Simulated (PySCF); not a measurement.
## Dipole moment and polarisability of 1-vinylimidazole

Compound: 1-vinylimidazole, C₅H₆N₂.
Cartesian coordinates in Å at the PBE0-D3(BJ)/def2-SVP level; atoms count from 1:
```xyz
13
C5H6N2 angstrom
C      2.1253    0.2669    0.1318
C      1.1909   -0.6705    0.2959
N     -0.1820   -0.5120    0.0983
C     -0.8798    0.6091   -0.2989
C     -2.1952    0.2254   -0.3377
N     -2.3281   -1.0907    0.0211
C     -1.1177   -1.5015    0.2742
H      3.1714    0.0222    0.3173
H      1.8923    1.2851   -0.1850
H      1.4554   -1.6825    0.6139
H     -0.3907    1.5546   -0.5129
H     -3.0565    0.8357   -0.6076
H     -0.8277   -2.5040    0.5919
```

Level: wB97X-D/def2-SVPD (PySCF), static field, nuclei fixed, core orbitals frozen in the response. The polarisability tensor in these axes (au):

```
x   100.69   8.04   3.88
y     8.04  73.03  -6.95
z     3.88  -6.95  47.86
```

Q: What are the eigenvalues, a third of the trace, and Δα (Δα² = ½Σ(αi − αj)² over the three pairs)?

A: Principal values 45.45, 73.20 and 102.93 au; mean 73.86 au = 10.94 Å³ = 12.18 × 10⁻⁴⁰ C²·m²/J; Δα = 49.79 au (67 % of the mean).

Q: What is the dipole moment, and where does it point?

A: (3.10, 0.78, 0.13) D, 3.20 D in size, pointing from the negative to the positive side. Measured along this direction, the outermost atoms are H12 at the negative end and H8 at the positive end.

Q: Orientational against electronic polarisability at 350 K (dilute gas, rigid molecules)?

A: In Gaussian units μ²/3kT = 70.54 Å³ against 10.94 Å³, a ratio of 6.44; the Debye molar polarisation (4π/3)N_A(α + μ²/3kT) is 205.5 cm³/mol, leaving out the vibrational part.

Q: Rayleigh depolarisation ratio (linearly polarised light, static tensor)?

A: ρ = 3Δα²/(45ᾱ² + 4Δα²) = 7437.0/(245486 + 9916.1) = 0.0291.

Q: Estimate the molar refractivity from the static electronic polarisability.

A: Lorentz–Lorenz: R = (4π/3)N_A α = 2.5225 cm³/(mol·Å³) × 10.94 Å³ = 27.6 cm³/mol, in the limit of long wavelengths.

The structure is a single PBE0-D3(BJ)/def2-SVP conformer in the gas phase; no vibrational or solvent corrections.

The run behind these numbers computed excited states as well. Hardware: one thread of an Arm Neoverse N1 (shared host). Cost: 46 s.
